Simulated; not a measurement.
The numbers below are computed, except where a source is named.
Sc, configuration [Ar] 3d1 4s2. Code: a radial shooting solver on a logarithmic mesh with Libxc functionals. Model: non-relativistic Kohn-Sham, MS2 meta-GGA, spin-polarised, spherical densities, point nucleus; open shells are filled with parallel spins first; meta-GGA in the generalised Kohn-Sham scheme.

Radial electron density D(r) = 4 pi r^2 rho(r):

r (bohr)  D(r) (e/bohr)   spin D(r)
0.002394         0.4035  0.00000486
0.002743         0.5219  0.00000628
0.003143         0.6736  0.00000810
0.003601         0.8673   0.0000104
0.004125          1.114   0.0000134
0.004726          1.425   0.0000170
0.005415          1.818   0.0000217
0.006203          2.308   0.0000274
0.007107          2.917   0.0000344
0.008142          3.666   0.0000429
0.009329          4.578   0.0000530
0.01069           5.676   0.0000648
0.01224           6.981   0.0000780
0.01403           8.503   0.0000923
0.01607           10.25    0.000107
0.01841           12.20    0.000120
0.0211            14.32    0.000128
0.02417           16.54    0.000128
0.02769           18.76    0.000114
0.03172           20.85   0.0000760
0.03635           22.65  0.00000297
0.04164           23.97   -0.000120
0.04771           24.68   -0.000310
0.05466           24.65   -0.000585
0.06262           23.90   -0.000960
0.07174           22.55    -0.00144
0.08219           20.89    -0.00201
0.09417           19.34    -0.00262
0.1079            18.34    -0.00314
0.1236            18.29    -0.00335
0.1416            19.33    -0.00289
0.1622            21.30    -0.00120
0.1874            23.80     0.00280
0.2147            25.69     0.00982
0.2459            26.29      0.0213
0.2818            25.04      0.0387
0.3228            21.93      0.0633
0.3698            17.55      0.0968
0.4237            12.95       0.141
0.4855            9.264       0.197
0.5562            7.228       0.262
0.6372            6.900       0.332
0.73              7.686       0.401
0.8364            8.660       0.459
0.9582            9.000       0.500
1.098             8.337       0.514
1.258             6.834       0.498
1.441             4.972       0.459
1.651             3.271       0.409
1.891             2.048       0.351
2.167             1.335       0.290
2.483            0.9999       0.229
2.844            0.8627       0.170
3.259            0.7772       0.113
3.733            0.6657      0.0648
4.277            0.5137      0.0302
4.9              0.3458     0.00925
5.614            0.1992   -0.000169
6.432           0.09737    -0.00245
7.369           0.04008    -0.00190
8.443           0.01369   -0.000946
9.673          0.003798   -0.000346
11.08         0.0008391  -0.0000947
12.7          0.0001444  -0.0000194

D(r) has 3 maxima, at r = 0.0509, 0.242, 0.943 bohr, and minima at 0.116, 0.612 bohr, inside which lie 2.14, 10.37 electrons.

Timing: the calculation behind this took 0.1 s (wall time) on one thread (processor not recorded).
